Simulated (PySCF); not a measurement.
These compounds are isomers of formula C₈H₁₆N₂.

A. `CN1CCC(C(C)(C)C)=N1`
B. `N(=C/C)/N=C(\CC)C(C)C`
C. `C[C@@H]1CCCN(C2CC2)N1`

Spectrum 1. 1H NMR (500 MHz, computed): δ 2.94 (m, 1H), 2.82 (m, 1H), 2.37 (m, 1H), 1.92 (m, 1H), 1.87 (m, 1H), 1.70 (m, 1H), 1.59 (m, 1H), 1.46 (m, 1H), 0.98 (d, 3H), 0.47 (m, 1H), 0.32 (m, 1H), 0.27 (m, 1H), 0.21 (br s, 1H), -0.17 (m, 1H). 13C{1H} NMR (computed): δ 58.9 (CH2), 56.1 (CH), 40.7 (CH), 38.8 (CH2), 30.1 (CH2), 22.3 (CH3), 1.4 (CH2), -3.5 (CH2).

Spectrum 2. 1H NMR (500 MHz, computed): δ 6.44 (q, 1H), 2.24 (sept, 1H), 1.98 (q, 2H), 1.69 (d, 3H), 1.19 (d, 6H), 1.05 (t, 3H). 13C{1H} NMR (computed): δ 150.8 (C), 130.2 (CH), 36.9 (CH), 27.7 (CH2), 23.2 (CH3), 15.9 (CH3), 14.0 (CH3).

Spectrum 3. 1H NMR (500 MHz, computed): δ 3.14 (m, 2H), 2.90 (s, 3H), 2.78 (m, 2H), 1.14 (s, 9H). 13C{1H} NMR (computed): δ 156.6 (C), 56.5 (CH2), 43.1 (CH3), 35.4 (C), 34.8 (CH2), 30.3 (CH3).

PySCF 2.14 calculation with σ from GIAO-PBE0/pcSseg-1 and geometry: GFN2-xTB; fast rotation and ring inversion assumed for equivalent nuclei, single conformer, no solvent model, no relativistic terms.

Shifts are taken against calculated references (same method and geometry level): TMS for 1H (31.72 ppm), 13C (186.93 ppm). Where no couplings were computed, multiplicities follow the n + 1 count of equivalent neighbours, and m marks all less simple cases (inequivalent or close neighbours, rings, F or P nearby). Shifts are as computed. Against solution values, carbons near 30 ppm lie about +3 ppm off and those near 130 ppm about +5 ppm. Of 1211 compounds with measured shifts, 218 miss one by over three times the rms of a fit or turn the order of signals round; such compounds aren't used in these exercises. OH and NH positions are gas-phase values without hydrogen bonding to other molecules.

Question: Match each spectrum to its structure.

Answer: 1–C, 2–B, 3–A.

- Spectrum 1 (C): 8 13C signals; δC 58.9 is an sp3 CH2 bonded to N; δC 56.1 is an sp3 CH bonded to N.
- Spectrum 2 (B): 7 13C signals; δC 36.9 is an sp3 CH; δC 27.7 is an sp3 CH2.
- Spectrum 3 (A): 6 13C signals; δC 56.5 is an sp3 CH2 bonded to N; δC 43.1 is a methyl carbon bonded to N.

Run times: 3 timed runs behind this (PBE0/pcSseg-1 NMR shielding; inputs of 26 atoms) took 61 s to 3.2 min of wall time each, on one thread (processor not recorded).
